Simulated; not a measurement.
Program: an electronic-structure code.

The input (input.yaml):

```yaml
crystal:
  periodic: [false, false, false]
  atoms:
    - { symbol: C, position_ang: [-2.025203, 0.41647, 0.681418] }
    - { symbol: In, position_ang: [0.055854, 0.603424, 1.046175] }
    - { symbol: C, position_ang: [1.708869, -0.053521, -0.207208] }
    - { symbol: C, position_ang: [1.519022, -0.715369, -1.401314] }
    - { symbol: F, position_ang: [0.372176, -1.185242, -1.78964] }
    - { symbol: H, position_ang: [-2.349881, -0.56688, 0.403054] }
    - { symbol: H, position_ang: [-2.452855, 1.091143, -0.095122] }
    - { symbol: H, position_ang: [-2.496452, 0.77963, 1.622583] }
    - { symbol: H, position_ang: [0.520329, 1.215251, 2.604604] }
    - { symbol: H, position_ang: [2.729159, 0.363256, 0.095676] }
    - { symbol: H, position_ang: [2.268903, -0.836668, -2.197905] }
basis:
  gaussian: { orbitals: def2-SVP }
hamiltonian:
  xc: r2scanh
  dispersion: d4
md:
  timestep: 1.0
  n_steps: 25
  ensemble: npt_langevin
  temperature: 300.0
  initial_velocities: maxwell_boltzmann
  seed: 716942
  pressure: 1.0
scf:
  lower_state_search: "off"
```

Command:

```bash
$ dft run input.yaml --threads 2 --pin off --max-ram 3072MiB --backend cpu --events-out ev --progress --plain --runs-dir out
```

**Question.** What happens when this is run?

**Answer.** The program refused the input.

```
Error: invalid value for `basis.gaussian`: such a run doesn't read md.pressure; remove what it names
```

Run time: the r2SCANh-D4/def2-SVP dynamics run behind this (11 atoms in its input) lasted 0.03 s of wall time on 2 threads of Arm Neoverse N1. The host was shared, and the program was a development build.
